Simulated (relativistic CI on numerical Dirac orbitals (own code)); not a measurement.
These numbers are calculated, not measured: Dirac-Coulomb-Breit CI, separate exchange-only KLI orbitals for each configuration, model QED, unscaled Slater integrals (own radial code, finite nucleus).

The strongest absorption lines from the ground level of an ion, among the configurations computed and to levels below about 14200 eV (vacuum wavelength in Å, gf): 1.1715 (0.051), 1.2118 (0.072), 1.5700 (0.12), 1.6874 (0.00025), 1.7243 (0.27), 2.6496 (0.00014), 6.1305 (0.98), 47.110 (0.043).

Question: Which ion is it?
A. Md⁹¹⁺
B. Hs⁹⁶⁺
C. Md⁸⁹⁺
D. Mc¹⁰³⁺

Answer: C. Md⁸⁹⁺ has 12 electrons and the ground level 3s2 1S_0; the strongest line goes to 3s.3p 1P°_1. The pattern of lines fixes the number of electrons, and along that sequence the line energies rise steadily with the charge (about as its square where n changes within one kind of shell, about linearly where n is kept but much faster in heavy ions where fine structure, which grows about as Z⁴, sets the gap, and irregularly where shells cross), which fixes Z. Configurations outside the model, such as inner-shell arrays, can give stronger lines. At this charge energies of transitions that change n are usually good to better than 1 %, and those within a shell (Δn = 0) to a few per cent.

LS names give the leading component of a level, which can be under half, so a name can repeat, a term be missing and a line seem to break the LS rules.

The calculation behind this took 1.1 s of wall time on one thread (processor not recorded).
